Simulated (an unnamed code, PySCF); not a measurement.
In(H)2(Cl)(HOMe) (CH₆ClInO), SMILES CO.[Cl][InH2] (of its parts, which are bonded in the computed structure), neutral, multiplicity 1. Atoms are numbered in the order given.

```xyz
10

In     0.7546     0.2142     0.2014
H      2.1216     1.1985     0.5149
H      0.2885    -0.8465    -1.0697
Cl    -0.4820    -0.2703     2.2425
C     -2.0361     1.6627    -0.9102
O     -1.0209     1.7481     0.0739
H     -2.4524     0.6446    -0.9858
H     -1.5889     1.9336    -1.8755
H     -2.8469     2.3744    -0.6899
H     -1.3682     1.4642     0.9423
```
Charge 0, spin multiplicity 1.

Coordinates come from a PBE0-D3(BJ)/def2-SVP optimisation. The def2 effective core potentials stand for the cores of In; spin–orbit coupling is left out.

Two levels are set side by side: PBE-D3(BJ)/def2-SVP (unnamed code) and PBE0-D3(BJ)/def2-SVP (unnamed code). Each level has its own optimised geometry; the coordinates shown are those of the second. Frequencies come from the Hessian of PySCF at each geometry. Differences are taken from unrounded values.

```csv
quantity,PBE0-D3(BJ)
mean bond length (Å),1.546
bond In1–Cl4 (Å),2.435
bond In1–O6 (Å),2.350
bond C5–O6 (Å),1.417
bond In1–H2 (Å),1.713
bond In1–H3 (Å),1.720
bond C5–H7 (Å),1.103
bond C5–H8 (Å),1.098
bond C5–H9 (Å),1.101
bond O6–H10 (Å),0.977
highest harmonic wavenumber (cm⁻¹),3643
mean harmonic wavenumber (cm⁻¹),1233
zero-point energy (kcal/mol),42.32
```

Problem. What does PBE-D3(BJ) give, and how far is it from PBE0-D3(BJ)? (Estimate from the structure and the level; the computed values follow.)

Solution. 
```json
[
 {"quantity": "mean bond length (Å)", "PBE-D3(BJ)": "1.562", "PBE-D3(BJ) minus PBE0-D3(BJ)": "0.016"},
 {"quantity": "bond In1–Cl4 (Å)", "PBE-D3(BJ)": "2.464", "PBE-D3(BJ) minus PBE0-D3(BJ)": "0.029"},
 {"quantity": "bond In1–O6 (Å)", "PBE-D3(BJ)": "2.380", "PBE-D3(BJ) minus PBE0-D3(BJ)": "0.030"},
 {"quantity": "bond C5–O6 (Å)", "PBE-D3(BJ)": "1.432", "PBE-D3(BJ) minus PBE0-D3(BJ)": "0.016"},
 {"quantity": "bond In1–H2 (Å)", "PBE-D3(BJ)": "1.725", "PBE-D3(BJ) minus PBE0-D3(BJ)": "0.011"},
 {"quantity": "bond In1–H3 (Å)", "PBE-D3(BJ)": "1.731", "PBE-D3(BJ) minus PBE0-D3(BJ)": "0.011"},
 {"quantity": "bond C5–H7 (Å)", "PBE-D3(BJ)": "1.112", "PBE-D3(BJ) minus PBE0-D3(BJ)": "0.009"},
 {"quantity": "bond C5–H8 (Å)", "PBE-D3(BJ)": "1.106", "PBE-D3(BJ) minus PBE0-D3(BJ)": "0.009"},
 {"quantity": "bond C5–H9 (Å)", "PBE-D3(BJ)": "1.110", "PBE-D3(BJ) minus PBE0-D3(BJ)": "0.009"},
 {"quantity": "bond O6–H10 (Å)", "PBE-D3(BJ)": "0.995", "PBE-D3(BJ) minus PBE0-D3(BJ)": "0.018"},
 {"quantity": "highest harmonic wavenumber (cm⁻¹)", "PBE-D3(BJ)": "3362", "PBE-D3(BJ) minus PBE0-D3(BJ)": "-281"},
 {"quantity": "mean harmonic wavenumber (cm⁻¹)", "PBE-D3(BJ)": "1187", "PBE-D3(BJ) minus PBE0-D3(BJ)": "-46"},
 {"quantity": "zero-point energy (kcal/mol)", "PBE-D3(BJ)": "40.74", "PBE-D3(BJ) minus PBE0-D3(BJ)": "-1.58"}
]
```

GGA bonds tend to be longer and softer than those of functionals with exact exchange. Differences between two approximate levels are no errors against the true value.
